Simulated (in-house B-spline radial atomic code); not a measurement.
A calculation on Rf¹⁰⁺ (with a hole in an inner shell): its settings, and results tabulated from the run. Level of theory: Dirac-Hartree-Fock, average of the jj configuration, Fermi nucleus of rms radius 5.95324 fm; calculated with an all-electron radial atomic-structure program (B-spline basis).

In the input, a minus or plus after the letter marks the j = l - 1/2 or j = l + 1/2 subshell.

Command:
```bash
python run_scf.py task.json out
```
Settings (nuclear radius in fm, mass in u):
```
Z                104
configuration    1s2 2s2 2p6 3s2 3p6 3d-3 3d+6 4s2 4p6 4d10 4f14 5s2 5p6 5d10 5f9 6s2 6p6
hamiltonian      dirac
method           hf
spin_polarised   False
nucleus          fermi
rms_radius       5.95324
atomic_mass      267.12179
speed_of_light   137.035999084
```

Output (hartree, bohr):
```
 radial grid: 66 intervals, B-splines of order 8, outer radius 17.9439 bohr

 iter        energy (Eh)    residual
    1      -38413.605233    2.90e+00
    2      -38453.896171    9.78e-01
    3      -38467.348219    2.67e-01
    4      -38468.283545    9.13e-02
    5      -38468.360030    2.94e-02
    6      -38468.372220    1.03e-02
    7      -38468.373632    5.85e-04
    8      -38468.373636    1.08e-04
    9      -38468.373636    2.95e-06
   10      -38468.373636    2.79e-07

 total energy                    -38468.37364
 kinetic                           51054.9622
 electron-nucleus                -102283.3108
 electron-electron                 12759.9750

 first-order corrections (not in the total)
   Gaunt                            65.8189
   retardation                      -6.8025
   frequency dependence             -1.8228
   self-energy                      59.3265
   Uehling                         -18.2541
   Wichmann-Kroll                    1.0971
   recoil                            0.0421

 orbital      occ     eigenvalue          <r>       <r^2>       <1/r>     <1/r^2>       r_max    small
 1s1/2      2.000     -5821.2847    0.0112446 0.000181329     155.763     74130.8    0.006359  1.71e-01
 2s1/2      2.000     -1159.7395    0.0462212  0.00260898     40.6696       13362     0.03975  4.14e-02
 2p1/2      2.000     -1123.1794    0.0366599  0.00173872      40.771     4539.59     0.02717  4.17e-02
 2p3/2      4.000      -858.7737    0.0486273  0.00288702     26.3093     955.879     0.03777  3.32e-02
 3s1/2      2.000      -314.5956     0.120998   0.0169379     14.5693     3246.09       0.113  1.45e-02
 3p1/2      2.000      -297.5177     0.112766   0.0149986     14.4956     1159.69      0.1037  1.45e-02
 3p3/2      4.000      -234.1645     0.133875   0.0208915      10.663     249.692      0.1243  1.20e-02
 3d3/2      3.000      -208.8097     0.115225   0.0156196     10.5074     140.185     0.09478  1.18e-02
 3d5/2      6.000      -197.0790     0.120596   0.0169492     9.88518     120.179     0.09982  1.13e-02
 4s1/2      2.000       -93.2011     0.259496   0.0761972      6.2553     927.616      0.2497  5.54e-03
 4p1/2      2.000       -85.2497     0.255863   0.0747086     6.15456      330.67      0.2446  5.45e-03
 4p3/2      4.000       -67.2789     0.294243   0.0984393     4.86917     73.5343       0.282  4.54e-03
 4d3/2      4.000       -54.8546     0.286147   0.0944828     4.72531     41.0622      0.2686  4.37e-03
 4d5/2      6.000       -51.7867     0.297238    0.101542      4.4625     34.5612      0.2783  4.10e-03
 4f5/2      6.000       -35.4096     0.277656   0.0891562     4.23209     21.4856      0.2299  3.74e-03
 4f7/2      8.000       -34.6090     0.282237   0.0919756     4.15206     20.5762      0.2338  3.67e-03
 5s1/2      2.000       -27.9523      0.52179     0.30427     2.85131     261.132      0.5029  1.97e-03
 5p1/2      2.000       -24.4596     0.534155    0.320272     2.74561     90.1581      0.5106  1.87e-03
 5p3/2      4.000       -19.5663     0.609112    0.415892      2.2663     20.4815      0.5813  1.53e-03
 5d3/2      4.000       -14.3068     0.651991    0.480933     2.06769     10.4543       0.607  1.32e-03
 5d5/2      6.000       -13.5641     0.675281    0.515377     1.97258     8.86766      0.6281  1.23e-03
 5f5/2      3.857        -7.5131      0.79072     0.72055     1.62906      4.4141      0.6906  8.83e-04
 5f7/2      5.143        -7.3809     0.803765    0.744193      1.5982     4.20871      0.7015  8.58e-04
 6s1/2      2.000        -9.2429      1.05485     1.23514     1.30736     66.4576       1.004  6.03e-04
 6p1/2      2.000        -7.8769      1.11427     1.38118     1.22819     22.0247       1.054  5.48e-04
 6p3/2      4.000        -6.6860       1.2705     1.79026     1.03471      5.0053       1.205  4.31e-04
```

Cost of the run: 2.4 s on 1 thread of Arm Neoverse N1 (shared host).

For the Dirac Hamiltonian the kinetic term is c α·p + (β - 1)c².
